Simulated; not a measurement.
`N#[C][Ge]([Cl])([Cl])[C]#N` + `[CH3][Sn]([CH3])([Cl])[C]#N` → `N#[C][Ge]([Cl])([C]#N)[C]#N` + `[CH3][Sn]([CH3])([Cl])[Cl]`  (redistribution)

Computed with an electronic-structure code on PBE0-D4/def2-TZVP structures; ΔE is electronic, products minus reactants. CCSD(T)/CBS adds triple-zeta CCSD(T) − MP2 to the extrapolated MP2 energy (def2 sets, frozen cores). Elements past krypton have def2 core potentials. For Ge, Sn outer-core shells are correlated without core-valence functions, which leaves a few kJ/mol of doubt a bond. Scalar relativity is left out up to krypton.

| level | ΔE (kcal/mol) |
| --- | --- |
| SCS-MP2/def2-QZVPP | -1.4 |
| HF/CBS(def2) | -0.9 |

(1) What does CCSD(T)/CBS give? (Best estimate.)

Largest T1 diagnostic among the species: 0.013.

## Answers

(1) Computed: -1.2 kcal/mol. The listed levels differ from it by -0.2, 0.3 kcal/mol.

Leaving LDA and LC-ωPBE aside and taking each functional with its dispersion term where it has one, the values, not all of them listed here, spread over 1.3 kcal/mol, from BLYP-D4 to ωB97M-V. From BLYP to BHLYP (50 % exact exchange), in def2-TZVPP and without D4, ΔE moves by +0.8 kcal/mol.

CCSD(T)/CBS has its own doubt, a few kJ/mol and more with outer-core shells, so smaller differences from it don't rank the levels.

Wall times of runs on species here: CCSD(T)/def2-TZVPP single point (4 runs), 9.5 s to 9.8 min each. They ran on 2 to 4 threads of AMD EPYC 7R13 or Arm Neoverse V2, plus one NVIDIA H100 GPU for 2 of the runs. Shared hosts and GPUs; development build.
